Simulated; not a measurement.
Values are calculated unless marked as measured or tabulated.
Bh1.5+, 105.5 electrons, occupied as [Rn] 5f14 6d4 7s1.5 (fractional occupations, a model configuration).

Code: a radial shooting solver on a logarithmic mesh with Libxc functionals. Model: Dirac Kohn-Sham, PBEsol, spin-unpolarised, spherical densities, finite nucleus; open shells are shared between the two j in proportion to 2j + 1; Fermi nuclear charge, rms radius 5.97 fm (estimated from 0.836 A^(1/3) + 0.57 fm).

Energy parts (eV):
part                       energy
total                 -1136960.28
kinetic                1546673.23
electron-nucleus      -3077058.50
Hartree                 410585.98
exchange-correlation    -17160.99

Orbitals (lengths in bohr, moments of r in powers of bohr):
[
 {"orbital": "1s1/2", "occ.": "2", "eigenvalue (eV)": "-169209.4", "<r^2>": "0.0001653"},
 {"orbital": "2s1/2", "occ.": "2", "eigenvalue (eV)": "-33637.32", "<r^2>": "0.002368"},
 {"orbital": "2p1/2", "occ.": "2", "eigenvalue (eV)": "-32700.12", "<r^2>": "0.001555"},
 {"orbital": "2p3/2", "occ.": "4", "eigenvalue (eV)": "-24314.05", "<r^2>": "0.002705"},
 {"orbital": "3s1/2", "occ.": "2", "eigenvalue (eV)": "-8897.949", "<r^2>": "0.01552"},
 {"orbital": "3p1/2", "occ.": "2", "eigenvalue (eV)": "-8446.778", "<r^2>": "0.01364"},
 {"orbital": "3p3/2", "occ.": "4", "eigenvalue (eV)": "-6440.762", "<r^2>": "0.01962"},
 {"orbital": "3d3/2", "occ.": "4", "eigenvalue (eV)": "-5732.099", "<r^2>": "0.01443"},
 {"orbital": "3d5/2", "occ.": "6", "eigenvalue (eV)": "-5369.863", "<r^2>": "0.01597"},
 {"orbital": "4s1/2", "occ.": "2", "eigenvalue (eV)": "-2477.566", "<r^2>": "0.07009"},
 {"orbital": "4p1/2", "occ.": "2", "eigenvalue (eV)": "-2260.722", "<r^2>": "0.06838"},
 {"orbital": "4p3/2", "occ.": "4", "eigenvalue (eV)": "-1699.903", "<r^2>": "0.09300"},
 {"orbital": "4d3/2", "occ.": "4", "eigenvalue (eV)": "-1360.313", "<r^2>": "0.08909"},
 {"orbital": "4d5/2", "occ.": "6", "eigenvalue (eV)": "-1265.469", "<r^2>": "0.09628"},
 {"orbital": "4f5/2", "occ.": "6", "eigenvalue (eV)": "-818.4106", "<r^2>": "0.08409"},
 {"orbital": "4f7/2", "occ.": "8", "eigenvalue (eV)": "-791.0676", "<r^2>": "0.08729"},
 {"orbital": "5s1/2", "occ.": "2", "eigenvalue (eV)": "-617.5669", "<r^2>": "0.2768"},
 {"orbital": "5p1/2", "occ.": "2", "eigenvalue (eV)": "-523.4760", "<r^2>": "0.2900"},
 {"orbital": "5p3/2", "occ.": "4", "eigenvalue (eV)": "-369.0050", "<r^2>": "0.3936"},
 {"orbital": "5d3/2", "occ.": "4", "eigenvalue (eV)": "-231.6548", "<r^2>": "0.4569"},
 {"orbital": "5d5/2", "occ.": "6", "eigenvalue (eV)": "-209.2851", "<r^2>": "0.4963"},
 {"orbital": "6s1/2", "occ.": "2", "eigenvalue (eV)": "-110.8095", "<r^2>": "1.242"},
 {"orbital": "6p1/2", "occ.": "2", "eigenvalue (eV)": "-79.6923", "<r^2>": "1.470"},
 {"orbital": "5f5/2", "occ.": "6", "eigenvalue (eV)": "-51.9678", "<r^2>": "0.7952"},
 {"orbital": "6p3/2", "occ.": "4", "eigenvalue (eV)": "-51.8200", "<r^2>": "2.186"},
 {"orbital": "5f7/2", "occ.": "8", "eigenvalue (eV)": "-47.8762", "<r^2>": "0.8400"},
 {"orbital": "7s1/2", "occ.": "1.5", "eigenvalue (eV)": "-18.8588", "<r^2>": "7.723"},
 {"orbital": "6d3/2", "occ.": "1.6", "eigenvalue (eV)": "-18.4638", "<r^2>": "4.320"},
 {"orbital": "6d5/2", "occ.": "2.4", "eigenvalue (eV)": "-16.5290", "<r^2>": "4.926"}
]

The highest occupied level is 6d5/2 at -16.529 eV. The density falls to 0.001 e/bohr^3 at r = 4.21 bohr. Summed over all electrons, <r^2> = 66.58 bohr^2, which gives a Langevin (diamagnetic) susceptibility term of -52.7 x 10^-6 cm^3/mol.

Run time: the calculation behind this took 0.39 s on one thread (processor not recorded).
